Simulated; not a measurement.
Gas-phase electronic energies from the program, PBE0-D4/def2-TZVP geometries. CCSD(T)/CBS adds triple-zeta CCSD(T) − MP2 to the extrapolated MP2 energy (def2 sets, frozen cores). Functionals use def2-TZVPP. For Ge outer-core shells are correlated without core-valence functions, which leaves a few kJ/mol of doubt a bond. Scalar relativity is left out up to krypton. One conformer a species, not always the lowest.

Consider the germylene loss: `CS[SiH2][GeH3]` → `CS[SiH3]` + `[GeH2]`.

Question: Is it downhill or uphill in electronic energy at CCSD(T)/CBS, and by how much? (Best estimate.)

Answer: Computed: Uphill: ΔE = +189.5 kJ/mol.

Question: What do these levels give: PBE-D4, B97M-V, r2SCAN0-D4, CAM-B3LYP-D4, r2SCAN, HF/CBS(def2)? (Best estimate.)

Answer: The calculation gave: PBE-D4 195.3, B97M-V 194.5, r2SCAN0-D4 206.0, CAM-B3LYP-D4 181.1, r2SCAN 202.2, HF/CBS(def2) 145.9 kJ/mol.

Largest T1 diagnostic among the species: 0.012.

Leaving LDA and LC-ωPBE aside and taking each functional with its dispersion term where it has one, the values, not all of them listed here, spread over 42.7 kJ/mol, from BLYP-D4 to PBE-QIDH. LDA lies +44.8 kJ/mol from PBE without D4. At CCSD(T), def2-SVP lies −13.0 kJ/mol from the extrapolated value and def2-TZVPP +1.4 kJ/mol.

Wall times of runs on species here (3 to 12 atoms): CCSD(T)/def2-SVP single point (3 runs), 0.55 to 3.9 s each; PBE0-D4/def2-TZVP vibrational analysis (3 runs), 3 s to 1.7 min each. They ran on 2 to 4 threads of Arm Neoverse V2 or Intel Xeon 6975P-C (where recorded). Some hosts were shared, so the times are rough. The program was a development build.
